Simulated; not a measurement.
Results of a calculation; reference values are marked as such.
All-electron atom: Pu85+ in [He] 2s2 2p5.

Code: a radial shooting solver on a logarithmic mesh with Libxc functionals. Model: scalar-relativistic Kohn-Sham, PBEsol, spin-polarised, spherical densities, finite nucleus; open shells are filled with parallel spins first (spin-orbit coupling, left out, can overturn this in heavy ions); Fermi nuclear charge, rms radius 5.8948 fm.

Energy parts (hartree):
part                       energy
total                 -18001.8614
kinetic                22847.9590
electron-nucleus      -41598.9141
Hartree                  915.1015
exchange-correlation    -166.0078

Orbitals (lengths in bohr, moments of r in powers of bohr; r(max) is where P^2 peaks):
| orbital | occ. | eigenvalue (hartree) | <r^4> | <r^2> | r(max) | <1/r> |
|---|---|---|---|---|---|---|
| 1s up | 1 | -4837.885 | 1.737e-07 | 0.0002458 | 0.007815 | 127.5 |
| 1s down | 1 | -4837.119 | 1.736e-07 | 0.0002458 | 0.007814 | 127.5 |
| 2s up | 1 | -1170.695 | 0.00002180 | 0.003542 | 0.04630 | 30.62 |
| 2s down | 1 | -1169.493 | 0.00002184 | 0.003545 | 0.04631 | 30.60 |
| 2p up | 3 | -1024.889 | 0.00001954 | 0.003153 | 0.03958 | 25.30 |
| 2p down | 2 | -1023.528 | 0.00001959 | 0.003157 | 0.03959 | 25.29 |
| 3s up | 0 | -485.2492 | 0.0005713 | 0.01972 | 0.1249 | 12.33 |
| 3s down | 0 | -484.9042 | 0.0005725 | 0.01974 | 0.1250 | 12.32 |
| 3p up | 0 | -442.9302 | 0.0006216 | 0.02026 | 0.1257 | 10.82 |
| 3p down | 0 | -442.5600 | 0.0006233 | 0.02028 | 0.1258 | 10.81 |

The highest occupied level is 2p down at -27852 eV. For comparison, the ionisation energy in NIST's Atomic Spectra Database is 26920 eV (theoretical). In exact Kohn-Sham theory the highest level is minus the ionisation energy; the functional's error, spin-orbit coupling or QED terms that a run lacks, the filling of open shells and the uncertainty of a tabulated value can all part the two. Spin moment in Bohr magnetons: 1.

Cost: the run behind this took 0.08 s on one thread (processor not recorded).
